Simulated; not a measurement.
# Which is lower?

The two ends of one reaction step of C₂H₈SSi, closed shell (PBE0-D4/def2-TZVP).

A:

```
atom    x (Å)    y (Å)    z (Å)
 Si1   0.2582  -0.7892  -0.2375
  H2  -1.0798   1.8379  -1.7250
  S3   0.4096  -1.9957  -1.7588
  H4  -0.9193   1.2176  -2.1115
  C5   1.5740   0.4073   0.2997
  C6  -1.2158  -0.6852   0.8886
  H7   1.8974   0.1791   1.3202
  H8   2.4354   0.3639  -0.3657
  H9   1.1760   1.4267   0.3082
 H10  -0.9224  -0.9170   1.9172
 H11  -1.9957  -1.3781   0.5748
 H12  -1.6177   0.3327   0.8898
```

B:

```
atom    x (Å)    y (Å)    z (Å)
 Si1  -0.0746   0.2384  -0.4455
  H2  -0.6599   1.4260  -1.1285
  S3   0.4305  -1.2413  -1.9210
  H4  -0.8217  -1.3715  -2.3899
  C5   1.5397   0.6937   0.3700
  C6  -1.3145  -0.4269   0.7804
  H7   1.9930  -0.1785   0.8474
  H8   2.2489   1.0937  -0.3575
  H9   1.3748   1.4540   1.1379
 H10  -0.9151  -1.3023   1.2975
 H11  -2.2418  -0.7204   0.2830
 H12  -1.5595   0.3351   1.5263
```

Program: an electronic-structure code. Basis: def2-TZVPP. Cores are frozen in the correlated methods. B3LYP uses VWN-RPA correlation.

Question: Which structure is lower at CCSD(T), and by how much? (An estimate is asked for; the value comes from the calculation.)

Answer: The calculation gives: B, by 27.72 kcal/mol (electronic energy, against the other). By their contacts, A is a complex of C₂H₆SSi (C[Si](C)=S) + H₂ and B is C₂H₈SSi (C[SiH](C)S).

All methods give the same order:

```csv
method,E(B) − E(A) (kcal/mol)
SPW92,-30.08
PBE-D4,-25.14
BLYP-D4,-22.43
r2SCAN-D4,-26.76
B97M-V,-25.96
PBE0-D4,-28.54
B3LYP-D4,-25.68
r2SCAN0-D4,-29.04
BHLYP-D4,-29.35
CAM-B3LYP-D4,-28.82
wB97X-V,-30.17
wB97M-V,-27.93
B2PLYP,-26.26
PBE-QIDH,-29.80
RPA on PBE,-27.14
HF,-30.83
MP2,-26.54
CCSD,-29.23
CCSD(T),-27.72
```

T1 diagnostic: at most 0.014.

For scale, one of the runs: CCSD(T)/def2-TZVPP, 258 basis functions, launched by `dft run in.yaml --threads 4 --pin off --events-out ev --progress --plain --max-ram 9574MiB`. Hardware: 4 CPU threads of an Arm Neoverse V1, shared host. Wall time 110 s; peak host memory 5.6 GiB.
